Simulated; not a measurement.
Isolated molecules relaxed with PBE0-D4/def2-TZVP; ΔE leaves out vibrations. CCSD(T)/CBS adds triple-zeta CCSD(T) − MP2 to the extrapolated MP2 energy (def2 sets, frozen cores). Each species was taken in one conformer, which may not be the lowest.

`[CH3][Al]([F])[SiH2]F` + `OB[CH2][AlH2]` → `[CH3][Al]([F])[BH]O` + `F[SiH2][CH2][AlH2]`  (redistribution)

`[CH3][Al]([F])[SiH2]F`:

Cartesian coordinates in Å:
```
C 0.641 -1.062 1.539
Al 0.547 -0.473 -0.306
F 1.546 -1.186 -1.419
Si -0.916 1.265 -1.266
F -1.842 1.885 -0.098
H 0.442 -2.135 1.615
H 1.644 -0.897 1.947
H -0.074 -0.537 2.177
H -0.158 2.397 -1.871
H -1.831 0.742 -2.320
```

`OB[CH2][AlH2]`:

Cartesian coordinates in Å:
```
O 0.725 1.071 -1.582
B -0.211 0.965 -0.593
C 0.191 0.349 0.758
Al -0.095 -1.589 0.697
H 0.371 1.445 -2.391
H -1.343 1.307 -0.829
H -0.458 0.704 1.567
H 1.245 0.502 1.007
H 1.143 -2.580 0.753
H -1.569 -2.175 0.612
```

`[CH3][Al]([F])[BH]O`:

```xyz
10

C    -1.091    1.614   -0.126
Al    0.292    0.461    0.617
F     1.021    1.000    2.011
B     1.028   -1.404   -0.162
O     0.134   -2.408   -0.347
H    -1.626    2.161    0.655
H    -0.646    2.362   -0.792
H    -1.820    1.053   -0.717
H     2.182   -1.622   -0.448
H     0.527   -3.217   -0.690
```

`F[SiH2][CH2][AlH2]`:

Z-matrix (Å, degrees):
```
Si
C 1 1.841
F 1 1.604 2 111.3
H 1 1.486 2 111.1 3 118.9
H 1 1.486 2 111.1 3 -118.9
Al 2 1.954 1 116.7 3 -179.8
H 2 1.097 1 107.8 3 -58.3
H 2 1.097 1 107.7 3 58.7
H 6 1.586 2 119.7 1 -89.6
H 6 1.586 2 119.7 1 91.3
```

```
                species  CCSD/def2-TZVPP energy (Eh)
`[CH3][Al]([F])[SiH2]F`                   -771.69100
        `OB[CH2][AlH2]`                   -383.57768
  `[CH3][Al]([F])[BH]O`                   -482.78350
   `F[SiH2][CH2][AlH2]`                   -672.47109
```

Problem. Work out ΔE.

Solution. ΔE = (-482.78350) + (-672.47109) − (-771.69100) − (-383.57768) = 0.01409 Eh = +37.0 kJ/mol. CCSD(T)/CBS gives +36.9 kJ/mol.

Largest T1 diagnostic among the species: 0.013.

Wall times of runs on species here (10 atoms): PBE0-D4/def2-TZVPP single point (4 runs), 1.8 to 4.3 s each; PBE0-D4/def2-TZVP relaxation (4 runs), 18 s to 1.7 min each; CCSD(T)/def2-TZVPP single point (4 runs), 62 s to 1.9 min each; PBE0-D4/def2-TZVP vibrational analysis (3 runs), 74 s to 2.9 min each. They ran on 2 to 4 threads of various AMD EPYC, Arm Neoverse and Intel Xeon processors (where recorded). Some hosts were shared with other jobs. The program was a development build.
